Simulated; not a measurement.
The numbers below are computed, except where a source is named.
Question: The mean radii <r> (bohr) of the occupied orbitals of an atom or ion are listed with their occupations. Level of theory: scalar-relativistic Kohn-Sham, exchange-only LDA, spin-polarised, spherical densities, point nucleus (a radial shooting solver on a logarithmic mesh with Libxc functionals).

| orbital | occ. | <r> |
|---|---|---|
| 1s up | 1 | 0.01387 |
| 1s down | 1 | 0.01387 |
| 2s up | 1 | 0.05824 |
| 2s down | 1 | 0.05824 |
| 2p up | 3 | 0.05413 |
| 2p down | 3 | 0.05413 |
| 3s up | 1 | 0.1502 |
| 3s down | 1 | 0.1502 |
| 3p up | 3 | 0.1542 |
| 3p down | 3 | 0.1542 |
| 3d up | 5 | 0.1401 |
| 3d down | 5 | 0.1401 |
| 4s up | 1 | 0.3248 |
| 4s down | 1 | 0.3248 |
| 4p up | 3 | 0.3490 |
| 4p down | 3 | 0.3490 |
| 4d up | 5 | 0.3612 |
| 4d down | 5 | 0.3611 |
| 4f up | 7 | 0.3554 |
| 4f down | 7 | 0.3552 |
| 5s up | 1 | 0.6510 |
| 5s down | 1 | 0.6504 |
| 5p up | 3 | 0.7129 |
| 5p down | 3 | 0.7123 |
| 5d up | 1 | 0.7836 |

Name the element and its charge. Open shells, if any, are filled with parallel spins first.

Answer: Z = 91, protactinium, charge +22: Pa22+ in [Xe] 4f14 5d1. The 1s radius gives Z: for a bare nucleus <r> = (2 gamma + 1)/(2Z) with gamma = sqrt(1 - (Z/c)^2), 0.01371 bohr for Z = 91, and screening makes it slightly larger (0.01387 here). The occupations add up to 69, and the charge is Z minus that.

The calculation behind this took 0.3 s (wall time) on one thread (processor not recorded).
